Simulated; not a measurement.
Ideal-gas functions of BClH4OSi, SMILES `[SiH3]OBCl` at 400 K and 1 bar, from a frequency run at PBE0-D4/def2-TZVP.

Molar mass 94.38 g/mol, point group Cs (symmetry number 1), electronic degeneracy 1, moments of inertia 45.82, 211.542, 251.381 u Å². Harmonic wavenumbers (cm⁻¹, unscaled): 90, 102, 195, 431, 710, 719, 731, 806, 847, 947, 956, 961, 1119, 1386, 2248, 2256, 2265, 2672.

Use S(trans) = R[1.5 ln M + 2.5 ln T − 1.1517]; rotational temperatures θ = 24.2544 K / I; S(rot) = R[ln(√π/σ · √(T³/θAθBθC)) + 1.5]; for each mode x = 1.438777 ν̃/T, S = R[x/(eˣ − 1) − ln(1 − e⁻ˣ)] and H = RT x/(eˣ − 1); 1 cm⁻¹ = 0.0119627 kJ/mol; R = 8.31446 J/(mol·K).

Problem. By hand: the entropy, in J/(mol·K).

Solution. Translation 171.7. Rotation: θ = 0.5293, 0.1147, 0.0965 K, giving 113.3. Vibration, mode by mode: 17.73, 16.70, 11.43, 5.45, 2.46, 2.40, 2.32, 1.88, 1.67, 1.25, 1.22, 1.20, 0.76, 0.34, 0.02, 0.02, 0.02, 0.01, in all 66.9. Electronic 0.0. Sum 351.9 J/(mol·K).

Problem. By hand: H − E and G − E in kJ/mol, counted from the electronic energy.

Solution. Zero-point energy ½ × 19441 × 0.0119627 = 116.3; thermal vibration 13.9; translation, rotation and pV give 4 RT = 13.3. H − E = 143.5 kJ/mol, and G − E = 143.5 − 400 × 351.9/1000 = 2.7 kJ/mol.

Vibration gives 19 % of the entropy, 34.4 J/(mol·K) of it from the modes under 150 cm⁻¹: soft modes count most, and the harmonic formula is weakest for them. The sum counts one conformer and one mirror image; others add a mixing term.

Wall-clock times of runs on this molecule (8 atoms): PBE0-D4/def2-TZVP relaxation, 48 s; PBE0-D4/def2-TZVP vibrational analysis, 3.2 min. They ran on 2 threads (processor not recorded). The program was a development build.
